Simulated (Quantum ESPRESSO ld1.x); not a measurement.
Results of a calculation; reference values are marked as such.
Question: The aim is the actinium ion Ac+ in [Rn] 7s2. This ld1.x (Quantum ESPRESSO 7.5) run was made with `OMP_NUM_THREADS=1 ld1.x < ld1.in > ld1.out`. Can the result be used? Name any fault.

```
 &input
    zed=89.0,
    iswitch=1,
    rel=0,
    dft='BLYP',
    config='[Rn] 7s2',
    xmin=-14.0,
    prefix='ld1',
    max_out_wfc=37,
    file_charge='ld1.rho',
 /
```

Output (excerpt):

```
     Program LD1 v.7.5 starts

     Message from routine scf:
     warning: convergence not achieved
     --------------------------- All-electron run ----------------------------

     atomic number is 89.00
     dft =BLYP   lsd =0 sic =0 latt =0  beta=0.20 tr2=1.0E-14
     Exchange-correlation= BLYP
                           (   1   3   1   3   0   0   0)
     mesh =2887 r(mesh) =  99.42103 a.u. xmin =-14.00 dx = 0.00800
     1 Ry =  13.60569312 eV

     n l     nl                  e(Ry)          e(Ha)          e(eV)
     1 0     1S 1( 2.00)     -6891.5689     -3445.7844    -93764.5711
     2 0     2S 1( 2.00)     -1186.4534      -593.2267    -16142.5213
     2 1     2P 1( 6.00)     -1146.4637      -573.2318    -15598.4328
     3 0     3S 1( 2.00)      -295.3215      -147.6607     -4018.0535
     3 1     3P 1( 6.00)      -275.9146      -137.9573     -3754.0090
     4 0     4S 1( 2.00)       -72.9356       -36.4678      -992.3394
     4 1     4P 1( 6.00)       -64.1077       -32.0539      -872.2303
     3 2     3D 1(10.00)      -239.6509      -119.8255     -3260.6172
     5 0     5S 1( 2.00)       -15.9728        -7.9864      -217.3206
     5 1     5P 1( 6.00)       -12.6690        -6.3345      -172.3705
     4 2     4D 1(10.00)       -47.6883       -23.8441      -648.8317
     6 0     6S 1( 2.00)        -2.9060        -1.4530       -39.5386
     5 2     5D 1(10.00)        -6.9759        -3.4879       -94.9115
     4 3     4F 1(14.00)       -25.0694       -12.5347      -341.0862
     6 1     6P 1( 6.00)        -1.9920        -0.9960       -27.1026
     7 0     7S 1( 2.00)        -0.6110        -0.3055        -8.3132

     final scf error:  6.2E-05 reached in 201 iterations

     Etot =  -47453.619035 Ry,  -23726.809518 Ha, -645639.378167 eV

     Ekin =   47445.291204 Ry,   23722.645602 Ha,  645526.072258 eV
     Encl = -112548.958039 Ry,  -56274.479019 Ha,-1531306.584386 eV
     Eh   =   18476.190151 Ry,    9238.095075 Ha,  251381.373270 eV
     Exc  =    -826.142351 Ry,    -413.071176 Ha,  -11240.239310 eV
```

Answer: Yes, it can be used (usable despite the warning). The line at issue: xmin=-14.0. The mesh starts very near the nucleus, where rounding noise keeps the residual above the threshold; the energy differs from the sound run by less than 1e-5 hartree. The sound input gives -23726.810 hartree.

Cost: of two timed runs behind this (1 unconverged or failed), the shorter lasted 1.1 s of wall time and the longer 2.3 s, on one thread of Intel Xeon at 2.6 GHz. The hosts were shared with other jobs, which can slow a run.
